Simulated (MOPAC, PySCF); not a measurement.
C₉H₇F₃, SMILES `c1c(C=C)c(ccc1)C(F)(F)F` (C–C–C–C torsion 27°), neutral singlet in the gas phase. 

Cartesian coordinates (Å):
```xyz
19

C      2.8196    -0.4988     0.6059
C      1.6507    -0.8367     0.0504
C      0.4773     0.0474    -0.0524
C      0.6376     1.4403    -0.0957
C     -0.4530     2.2981    -0.1798
C     -1.7450     1.7808    -0.2335
C     -1.9310     0.4021    -0.2037
C     -0.8385    -0.4599    -0.1172
C     -1.0918    -1.9452    -0.0747
F     -0.5663    -2.5104     1.0172
F     -0.5546    -2.5723    -1.1332
F     -2.3957    -2.2314    -0.0773
H      2.9872     0.4782     1.0683
H      3.6501    -1.2077     0.6328
H      1.5407    -1.8455    -0.3547
H      1.6483     1.8531    -0.0867
H     -0.2909     3.3779    -0.2159
H     -2.6076     2.4466    -0.3052
H     -2.9371    -0.0166    -0.2447
```
Charge 0, multiplicity 1.

All levels are single points at this geometry (PBE0-D3(BJ)/def2-SVP); Pople sets use spherical d functions. Orbital energies aren't observables, and empty levels follow the basis.

M06-2X/6-31G* in PySCF gives gap (eV) = 7.57.

**Question.** Estimate the gap (eV) from each of these levels: PBE-D3(BJ)/def2-TZVP in PySCF; PBE0-D3(BJ)/def2-TZVP in PySCF; ωB97X-D3(BJ)/def2-TZVP in PySCF; B3LYP/3-21G in PySCF; PBE/6-31G* in PySCF; HF/3-21G in PySCF; PM3 in MOPAC; PM6 in MOPAC.

**Answer.** 
```
level                            gap (eV)
-------------------------------  --------
PBE-D3(BJ)/def2-TZVP in PySCF        3.77
PBE0-D3(BJ)/def2-TZVP in PySCF       5.56
ωB97X-D3(BJ)/def2-TZVP in PySCF      9.71
B3LYP/3-21G in PySCF                 5.43
PBE/6-31G* in PySCF                  3.85
HF/3-21G in PySCF                   11.30
PM3 in MOPAC                         8.98
PM6 in MOPAC                         9.01
```
